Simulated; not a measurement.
Reactions of `C[CH2][Ge][F]`.

Program: an electronic-structure code. Geometries: PBE0-D4/def2-TZVP. ΔE: electronic, gas phase. CCSD(T)/CBS adds triple-zeta CCSD(T) − MP2 to the extrapolated MP2 energy (def2 sets, frozen cores). This one scheme is used for every species. DFT in def2-TZVPP. For Br, Ge outer-core shells are correlated without core-valence functions, which leaves a few kJ/mol of doubt a bond. Scalar relativity is left out up to krypton. Each species was taken in one conformer, which may not be the lowest.

```csv
reaction,CCSD(T)/CBS(def2) (kJ/mol)
`C[CH2][Ge][F]` + HBr → `[F][Ge][Br]` + `CC`,-158
`C[CH2][Ge][F]` + `S[SiH](Cl)Cl` → `[F][Ge][SH]` + `CC[SiH](Cl)Cl`,-72
`C[CH2][Ge][F]` + `C=N` → `C=NCC` + `[F][GeH]`,50
`C[CH2][Ge][F]` → `[F][GeH]` + `C=C`,148
`C[CH2][Ge][F]` + HCl → `[F][Ge][Cl]` + `CC`,?
`C[CH2][Ge][F]` + H₂ → `C[CH2][GeH]` + H–F,101
`C[CH2][Ge][F]` + `[SiH3][SiH2]S` → `C[CH2][GeH]` + `F[SiH]([SiH3])S`,?
`C[CH2][Ge][F]` → `[F][GeH]1[CH2][CH2]1`,98
`C[CH2][Ge][F]` + `CC` → `C[CH2][Ge][CH2]C` + H–F,133
`C[CH2][Ge][F]` + CH₃OH → `C[CH2][Ge][O]C` + H–F,?
```

**Question.** Fill in the missing values. (Estimate.)

**Answer.** The calculation gave: `C[CH2][Ge][F]` + HCl → `[F][Ge][Cl]` + `CC`: -151.0 kJ/mol; `C[CH2][Ge][F]` + `[SiH3][SiH2]S` → `C[CH2][GeH]` + `F[SiH]([SiH3])S`: -12.8 kJ/mol; `C[CH2][Ge][F]` + CH₃OH → `C[CH2][Ge][O]C` + H–F: +15.4 kJ/mol.

Largest T1 diagnostic: 0.015, for `[F][Ge][SH]`.

Wall-clock times of runs on species here: PBE0-D4/def2-TZVP vibrational analysis (20 runs), 0.15 s to 3.3 min each. They ran on 2 to 4 threads of various AMD EPYC, Arm Neoverse and Intel Xeon processors (where recorded), plus one NVIDIA H100 GPU for 2 of the runs. Some shared hosts and GPUs; development build.
